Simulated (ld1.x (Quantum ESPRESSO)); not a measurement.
## Building the TM potential for gallium (Ga) (BLYP, scalar-relativistic).

ld1.x (Quantum ESPRESSO) 7.5 was run on this input:

```
&input
   title='Ga', zed=31., rel=1, dft='BLYP', iswitch=3,
   config='[Ar] 3d10 4s2 4p1',
   nld=3, rlderiv=1.15, eminld=-13.0, emaxld=5.0, deld=0.04
 /
 &inputp
   pseudotype=2, tm=.true., lloc=2,
   nlcc=.true.,
   file_pseudopw='Ga.UPF', file_wfcaegen='ae.wfc', file_wfcncgen='nc.wfc', file_beta='beta', file_chi='chi'
 /
3
3S  1  0   2.00   0.00  0.75  0.75  0.0
3P  2  1   6.00   0.00  1.05  1.05  0.0
3D  3  2  10.00   0.00  0.65  0.65  0.0
 &test
   configts(1)='3s2 3p6 3d10 4s2 4p1'
 /
```

Command:

```bash
ld1.x < Ga.in > Ga.out
```

Resulting log (shortened: banner, matrices, multipoles, cross overlaps and the repeated all-electron block are left out):

```
[... start of the log left out ...]

      Integrated core pseudo-charge :   7.52

      Wfc   3S  rcut= 0.753  Using Troullier-Martins method

      Wfc   3P  rcut= 1.042  Using Troullier-Martins method

       Warning: n=2, l=0 expected 1 nodes, found 2
       Setting wfc to zero for this iteration
       (This warning will only be printed once per wavefunction)

     ------------------- End of pseudopotential generation -------------------

     Computing logarithmic derivative in   1.14429

       Warning: n=2, l=1 expected 0 nodes, found 1
       Setting wfc to zero for this iteration
       (This warning will only be printed once per wavefunction)

       Warning: n=3, l=2 expected 0 nodes, found 1
       Setting wfc to zero for this iteration
       (This warning will only be printed once per wavefunction)

       Warning: n=1, l=0 expected 0 nodes, found 2
       Setting wfc to zero for this iteration
       (This warning will only be printed once per wavefunction)

     [... 2 repeated lines left out ...]
       (This warning will only be printed once per wavefunction)

 %%%%%%%%%%%%%%%%%%%%%%%%%%%%%%%%%%%%%%%%%%%%%%%%%%%%%%%%%%%%%%%%%%%%%%%%%%%%%%
     Error in routine run_pseudo (1):
     Errors in PS-KS equation
 %%%%%%%%%%%%%%%%%%%%%%%%%%%%%%%%%%%%%%%%%%%%%%%%%%%%%%%%%%%%%%%%%%%%%%%%%%%%%%

     stopping ...
```

The run stopped because the pseudo-atom solver did not find the valence states with the expected number of nodes, which is the usual sign of a ghost state.

The run took about 2.9 s on one core of a shared server CPU.
